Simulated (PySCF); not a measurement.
Job file and geometry (Å, from GFN2-xTB) of an NMR shielding run on SMILES [SeH][GeH2][CH2]c1ccncc1, C₆H₉GeNSe, GIAO PBE0/pcSseg-1 NMR shielding, non-relativistic, gas phase in PySCF 2.14.0, density-fitted response routines; density fitting, a coarse starting grid and PySCF grid level 2 are the driver's defaults:

```
$ OMP_NUM_THREADS=1 python probes_run.py task.json out

{"job": {"kind": "nmr", "xc": "PBE0", "basis": "pcSseg-1"}, "charge": 0, "multiplicity": 1}
Se     2.968886     1.075001     0.783259
Ge     2.336875    -0.786694    -0.464647
C      0.574964    -1.508692     0.168216
C     -0.458228    -0.445112     0.103897
C     -1.128975    -0.161840    -1.083255
C     -2.061140     0.861171    -1.098322
N     -2.350774     1.601317    -0.041088
C     -1.707794     1.344311     1.084466
C     -0.756518     0.345015     1.211678
H      1.646529     1.642989     0.751656
H      3.435109    -1.817142    -0.317394
H      2.252587    -0.427927    -1.935428
H      0.311454    -2.347503    -0.474516
H      0.698191    -1.871320     1.189131
H     -0.927520    -0.740695    -1.973696
H     -2.606681     1.103490    -2.001040
H     -1.970397     1.970799     1.926907
H     -0.265326     0.169148     2.158521
```

Question: Write the output of this run.

Answer: 
```
coarse grid: 73200 points
cycle   1  E = -4765.8993743310  dE = -2.549e-01  |g| = 1.118e+00  |ddm| = 4.282e+00
cycle   2  E = -4765.8757160430  dE =  2.366e-02  |g| = 1.014e+00  |ddm| = 1.299e+00
cycle   3  E = -4765.9813586021  dE = -1.056e-01  |g| = 2.101e-01  |ddm| = 8.537e-01
cycle   4  E = -4765.9869518838  dE = -5.593e-03  |g| = 8.114e-02  |ddm| = 2.171e-01
cycle   5  E = -4765.9882151130  dE = -1.263e-03  |g| = 2.533e-02  |ddm| = 1.036e-01
cycle   6  E = -4765.9883655077  dE = -1.504e-04  |g| = 4.145e-03  |ddm| = 2.843e-02
cycle   7  E = -4765.9883689617  dE = -3.454e-06  |g| = 1.596e-03  |ddm| = 4.825e-03
final grid: 152704 points
cycle   8  E = -4765.9883637284  dE =  6.336e-07  |g| = 2.361e-03  |ddm| = 4.244e-03
cycle   9  E = -4765.9883617186  dE =  2.010e-06  |g| = 3.684e-03  |ddm| = 5.215e-03
cycle  10  E = -4765.9883650262  dE = -3.308e-06  |g| = 3.088e-04  |ddm| = 3.337e-03
cycle  11  E = -4765.9883650507  dE = -2.448e-08  |g| = 3.753e-05  |ddm| = 3.532e-04
cycle  12  E = -4765.9883650510  dE = -3.138e-10  |g| = 1.283e-05  |ddm| = 5.393e-05
converged SCF energy = -4765.9883650510

GIAO shielding tensors (ppm)
atom      isotropic    diamagn.    paramagn.     s11        s22        s33       span
  0 Se    2320.073    3000.532    -680.459   2106.328   2274.645   2579.245    472.917
  1 Ge    1411.854    2754.297   -1342.443   1276.611   1453.825   1505.126    228.516
  2 C      156.974     248.884     -91.911    147.470    150.478    172.973     25.503
  3 C       34.722     261.566    -226.844    -67.979     -9.612    181.756    249.735
  4 C       59.481     255.282    -195.801    -49.633     62.212    165.864    215.497
  5 C       30.375     250.868    -220.493    -79.676     25.410    145.391    225.067
  6 N      -84.355     331.964    -416.319   -398.670   -165.803    311.408    710.078
  7 C       31.209     251.073    -219.864    -78.054     26.221    145.459    223.513
  8 C       58.338     255.697    -197.359    -51.412     61.027    165.399    216.810
  9 H       32.025      31.939       0.086     19.016     28.396     48.665     29.649
 10 H       26.725      27.978      -1.254     19.718     21.261     39.195     19.477
 11 H       26.881      28.903      -2.022     19.607     21.820     39.216     19.609
 12 H       28.904      30.824      -1.920     24.149     26.890     35.674     11.524
 13 H       29.358      30.995      -1.637     25.425     27.063     35.585     10.160
 14 H       24.563      34.067      -9.504     21.147     21.895     30.646      9.499
 15 H       22.822      29.063      -6.241     18.726     22.437     27.303      8.577
 16 H       22.808      29.221      -6.413     18.833     22.020     27.571      8.738
 17 H       24.601      34.357      -9.756     21.025     22.617     30.160      9.135
```

Relativistic effects, spin–orbit coupling among them, are left out; they matter for Ge, Se and for the light atoms bonded to it.

Size and cost of the density-fitted run: 246 basis functions, 2.4 min wall time on 1 thread of an Arm Neoverse N1, shared host; peak memory 1.1 GiB.
